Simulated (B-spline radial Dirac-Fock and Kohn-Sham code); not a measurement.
These are calculated numbers from a radial B-spline solver; the model is Dirac-Fock ΔSCF + Breit + QED. Free atoms and ions in their tabulated ground configurations, energies from the vacuum level.

Q: Order these levels by binding energy, lowest first.
A. Dy⁷⁺ 5s
B. K⁵⁺ 3p
C. Ho⁶⁺ 5p
D. Sc³⁺ 3p1/2
E. Cd²⁺ 4s
F. Sm⁷⁺ 4f

A: D (72.85 eV), B (97.35 eV), C (108.1 eV), F (111.0 eV), E (143.5 eV), A (146.8 eV).

Q: Order these levels by binding energy, lowest first.
A. Ta 2p1/2
B. Bk³⁺ 3p1/2
C. Tm³⁺ 2p3/2
D. Ho 2p3/2
E. Tb⁶⁺ 2p3/2
F. Hs⁺ 3p3/2

A: B (6183.7 eV), F (6716.8 eV), E (7605.9 eV), D (8072.3 eV), C (8685.2 eV), A (11143.2 eV).

Q: Order these levels by binding energy, lowest first.
A. Am 5p3/2
B. Br³⁺ 3d3/2
C. Pu⁺ 5d3/2
D. At⁶⁺ 5p3/2
E. Pb⁴⁺ 4f7/2
F. Pm⁴⁺ 4d3/2

A: B (118.6 eV), C (127.1 eV), E (187.1 eV), F (190.4 eV), D (196.7 eV), A (236.0 eV).

Q: Order these levels by binding energy, lowest first.
A. Hg⁴⁺ 5s
B. Bh⁺ 5d5/2
C. Zn⁴⁺ 3p3/2
D. Bh²⁺ 5d5/2
E. Pu⁶⁺ 5d5/2
F. Tc⁴⁺ 3d5/2

A: C (165.6 eV), A (185.8 eV), E (190.8 eV), B (226.2 eV), D (235.9 eV), F (316.3 eV).
